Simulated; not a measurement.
Reactions of `O[SiH2]O[Si](F)(Cl)Cl`.

Gas-phase electronic energies from the program, PBE0-D4/def2-TZVP geometries. CCSD(T)/CBS adds triple-zeta CCSD(T) − MP2 to the extrapolated MP2 energy (def2 sets, frozen cores). This one scheme is used for every species, atoms too. Functionals use def2-TZVPP. No spin–orbit coupling; open shells (•) take unrestricted orbitals. Spin–orbit coupling would lower the free atoms: a little for Cl, F, O, Si. For Ge outer-core shells are correlated without core-valence functions, so the limit isn't a true one: a few kJ/mol of doubt a bond, and 10 to 20 or more in all where bonds break to atoms. Scalar relativity is left out up to krypton. One conformer a species, not always the lowest.

| reaction | CCSD(T)/CBS(def2) (kJ/mol) |
| --- | --- |
| `O[SiH2]O[Si](F)(Cl)Cl` → 2 Cl• + F• + 3 H• + 2 O• + 2 Si• | 3956 |
| `O[SiH2]O[Si](F)(Cl)Cl` → `O[Si](F)(Cl)Cl` + `O[SiH]` | 316 |
| `O[SiH2]O[Si](F)(Cl)Cl` + `C=C` → `C=C[Si](F)(Cl)Cl` + `O[SiH2]O` | ? |
| `O[SiH2]O[Si](F)(Cl)Cl` + `[NH2][GeH2][OH]` → `O[SiH2][NH][GeH2][OH]` + `O[Si](F)(Cl)Cl` | 43 |
| `O[SiH2]O[Si](F)(Cl)Cl` + `C=C[SiH3]` → `O[SiH2]/C=C/[SiH3]` + `O[Si](F)(Cl)Cl` | 128 |
| `O[SiH2]O[Si](F)(Cl)Cl` + `C[NH][GeH3]` → `C[N]([GeH3])[SiH2]O` + `O[Si](F)(Cl)Cl` | 53 |
| `O[SiH2]O[Si](F)(Cl)Cl` + H₂ → `O[SiH2]O[SiH](Cl)Cl` + H–F | 123 |
| `O[SiH2]O[Si](F)(Cl)Cl` + CH₃OH → `CO[Si](F)(Cl)Cl` + `O[SiH2]O` | 15 |
| `O[SiH2]O[Si](F)(Cl)Cl` + `C#[C][GeH3]` → `C#C[Si](F)(Cl)Cl` + `O[SiH2][O][GeH3]` | ? |
| `O[SiH2]O[Si](F)(Cl)Cl` → `O[SiH](O)[Si](F)(Cl)Cl` | ? |

(1) Fill in the missing values. (An estimate is asked.)

Largest T1 diagnostic: 0.016, for `O[SiH]`.

Answers

(1) The calculation gave: `O[SiH2]O[Si](F)(Cl)Cl` + `C=C` → `C=C[Si](F)(Cl)Cl` + `O[SiH2]O`: +116.6 kJ/mol; `O[SiH2]O[Si](F)(Cl)Cl` + `C#[C][GeH3]` → `C#C[Si](F)(Cl)Cl` + `O[SiH2][O][GeH3]`: +75.5 kJ/mol; `O[SiH2]O[Si](F)(Cl)Cl` → `O[SiH](O)[Si](F)(Cl)Cl`: +148.2 kJ/mol.

Wall-clock times of runs on species here (2 to 14 atoms): PBE0-D4/def2-TZVPP single point (21 runs), 0.05 to 8.5 s each on 2 to 4 threads, plus one NVIDIA H100 GPU for 5 of the runs; PBE0-D4/def2-TZVP vibrational analysis (16 runs), 0.15 s to 2.9 min each on 2 to 4 threads. They ran on various AMD EPYC, Arm Neoverse and Intel Xeon processors (where recorded). Some hosts and some GPUs were shared, and the program was a development build.
